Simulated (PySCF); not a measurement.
C$_{6}$H$_{7}$ (SMILES [CH]1C=CC=CC1), doublet, at a GFN2-xTB geometry; PySCF with PBE/6-31G, IEF-PCM(2-propanol).

PySCF was given this input:
```python
from pyscf import gto, scf, dft, solvent

mol = gto.Mole()
mol.atom = '''
    C    -0.780803   -1.146014    0.063684
    C     0.557826   -1.285138    0.226081
    C     1.421295   -0.179404    0.176516
    C     0.892926    1.102016   -0.045907
    C    -0.437470    1.299792   -0.214986
    C    -1.418679    0.179074   -0.176192
    H    -1.437306   -2.002830    0.103449
    H     0.977551   -2.266806    0.398088
    H     2.482670   -0.313377    0.308333
    H     1.568843    1.945385   -0.081841
    H    -0.834747    2.289622   -0.385625
    H    -2.176571    0.374023    0.601062
    H    -1.991013    0.152034   -1.118651
'''
mol.basis = '6-31g'
mol.charge = 0
mol.spin = 1
mol.verbose = 4
mol.build()

mf = dft.UKS(mol)
mf.xc = 'pbe'
mf = mf.PCM()
mf.with_solvent.method = 'IEF-PCM'
mf.with_solvent.eps = 19.264
mf.with_solvent.r_probe = 0.5
mf.kernel()
```

The log (banner, timings and long lists left out):

```
PySCF version 2.14.0

[INPUT] verbose = 4
[INPUT] num. atoms = 13
[INPUT] num. electrons = 43
[INPUT] charge = 0
[INPUT] spin (= nelec alpha-beta = 2S) = 1
[INPUT] symmetry False subgroup None
[INPUT] Mole.unit = angstrom
[INPUT] Symbol           X                Y                Z      unit          X                Y                Z       unit  Magmom
[INPUT]  1 C     -0.780803000000  -1.146014000000   0.063684000000 AA   -1.475503827239  -2.165652594917   0.120345318517 Bohr   0.0
[INPUT]  2 C      0.557826000000  -1.285138000000   0.226081000000 AA    1.054138365162  -2.428558852271   0.427231171968 Bohr   0.0
[INPUT]  3 C      1.421295000000  -0.179404000000   0.176516000000 AA    2.685858292214  -0.339024425651   0.333566896604 Bohr   0.0
[INPUT]  4 C      0.892926000000   1.102016000000  -0.045907000000 AA    1.687385589503   2.082508424889  -0.086751657200 Bohr   0.0
[INPUT]  5 C     -0.437470000000   1.299792000000  -0.214986000000 AA   -0.826698487713   2.456250898901  -0.406264660616 Bohr   0.0
[INPUT]  6 C     -1.418679000000   0.179074000000  -0.176192000000 AA   -2.680914768672   0.338400816030  -0.332954625339 Bohr   0.0
[INPUT]  7 H     -1.437306000000  -2.002830000000   0.103449000000 AA   -2.716114697194  -3.784800174063   0.195490277860 Bohr   0.0
[INPUT]  8 H      0.977551000000  -2.266806000000   0.398088000000 AA    1.847303662795  -4.283642517521   0.752277293476 Bohr   0.0
[INPUT]  9 H      2.482670000000  -0.313377000000   0.308333000000 AA    4.691566357674  -0.592196703738   0.582664925166 Bohr   0.0
[INPUT] 10 H      1.568843000000   1.945385000000  -0.081841000000 AA    2.964683602441   3.676244856837  -0.154657075761 Bohr   0.0
[INPUT] 11 H     -0.834747000000   2.289622000000  -0.385625000000 AA   -1.577443213302   4.326758508779  -0.728725636785 Bohr   0.0
[INPUT] 12 H     -2.176571000000   0.374023000000   0.601062000000 AA   -4.113123080671   0.706801034288   1.135842563883 Bohr   0.0
[INPUT] 13 H     -1.991013000000   0.152034000000  -1.118651000000 AA   -3.762469280449   0.287302621622  -2.113944018971 Bohr   0.0

nuclear repulsion = 211.303748047872
number of shells = 44
number of NR pGTOs = 160
number of NR cGTOs = 68
basis = 6-31g
ecp = {}

******** <class 'pyscf.solvent._attach_solvent.PCMUKS'> ********
method = PCMUKS
initial guess = minao
damping factor = 0
level_shift factor = 0
DIIS = <class 'pyscf.scf.diis.CDIIS'>
diis_start_cycle = 1
diis_space = 8
diis_damp = 0
SCF conv_tol = 1e-09
SCF conv_tol_grad = None
SCF max_cycles = 50
direct_scf = True
direct_scf_tol = 1e-13
number electrons alpha = 22  beta = 21
XC library pyscf.dft.libxc version 7.1.2
    S. Lehtola, C. Steigemann, M. J. T. Oliveira, and M. A. L. Marques,  SoftwareX 7, 1–5 (2018)
XC functionals = pbe
    J. P. Perdew, K. Burke, and M. Ernzerhof,  Phys. Rev. Lett. 77, 3865 (1996)
    J. P. Perdew, K. Burke, and M. Ernzerhof,  Phys. Rev. Lett. 78, 1396 (1997)
    J. P. Perdew, K. Burke, and M. Ernzerhof,  Phys. Rev. Lett. 77, 3865 (1996)
    J. P. Perdew, K. Burke, and M. Ernzerhof,  Phys. Rev. Lett. 78, 1396 (1997)
radial grids:
    Treutler-Ahlrichs [JCP 102, 346 (1995); DOI:10.1063/1.469408] (M4) radial grids

becke partition: Becke, JCP 88, 2547 (1988); DOI:10.1063/1.454033
pruning grids: <function nwchem_prune>
grids dens level: 3
symmetrized grids: False
atomic radii adjust function: <function treutler_atomic_radii_adjust>
small_rho_cutoff = 0
******** <class 'pyscf.solvent.pcm.PCM'> (In testing) ********

WARN: PCM is an experimental feature. It is still in testing.
Features and APIs may be changed in the future.

lebedev_order = 29 (302 grids per sphere)
eps = 19.264
frozen = False
Set gradient conv threshold to 3.16228e-05
tot grids = 153368
PCM E_diel = -3.46220925644184e-05
Solvent Energy = -3.46220925644184e-05
init E= -233.09832826357

PCM E_diel = -0.00393817934961851
Solvent Energy = -0.00393817934961851
cycle= 1 E= -232.359561866039  delta_E= 0.739  |g|= 0.33  |ddm|= 2.51
PCM E_diel = -0.000293841875346284
Solvent Energy = -0.000293841875346284
cycle= 2 E= -232.316184864747  delta_E= 0.0434  |g|= 0.432  |ddm|= 1.02
PCM E_diel = -0.00160631155358456
Solvent Energy = -0.00160631155358456
cycle= 3 E= -232.426511576093  delta_E= -0.11  |g|= 0.0456  |ddm|= 0.647
PCM E_diel = -0.00122304606585036
Solvent Energy = -0.00122304606585036
cycle= 4 E= -232.427065207069  delta_E= -0.000554  |g|= 0.0368  |ddm|= 0.0926
PCM E_diel = -0.00127198281483868
Solvent Energy = -0.00127198281483868
cycle= 5 E= -232.427903322116  delta_E= -0.000838  |g|= 0.00415  |ddm|= 0.0471
PCM E_diel = -0.00126522661592273
Solvent Energy = -0.00126522661592273
cycle= 6 E= -232.427924830195  delta_E= -2.15e-05  |g|= 0.00318  |ddm|= 0.0116
PCM E_diel = -0.00127344956557006
Solvent Energy = -0.00127344956557006
cycle= 7 E= -232.42793223751  delta_E= -7.41e-06  |g|= 0.000769  |ddm|= 0.00535
PCM E_diel = -0.00127039633049666
Solvent Energy = -0.00127039633049666
cycle= 8 E= -232.427932891924  delta_E= -6.54e-07  |g|= 0.000314  |ddm|= 0.00225
PCM E_diel = -0.00127023749451496
Solvent Energy = -0.00127023749451496
cycle= 9 E= -232.427932943039  delta_E= -5.11e-08  |g|= 8.05e-05  |ddm|= 0.000367
PCM E_diel = -0.00127041184162552
Solvent Energy = -0.00127041184162552
cycle= 10 E= -232.427932947453  delta_E= -4.41e-09  |g|= 1.46e-05  |ddm|= 0.000139
PCM E_diel = -0.00127030440355611
Solvent Energy = -0.00127030440355611
cycle= 11 E= -232.427932947676  delta_E= -2.23e-10  |g|= 6.07e-06  |ddm|= 4.91e-05
PCM E_diel = -0.00127037028055116
Solvent Energy = -0.00127037028055116
Extra cycle  E= -232.427932947582  delta_E= 9.46e-11  |g|= 1.41e-05  |ddm|= 2.59e-05
converged SCF energy = -232.427932947582  <S^2> = 0.76662658  2S+1 = 2.016558
```
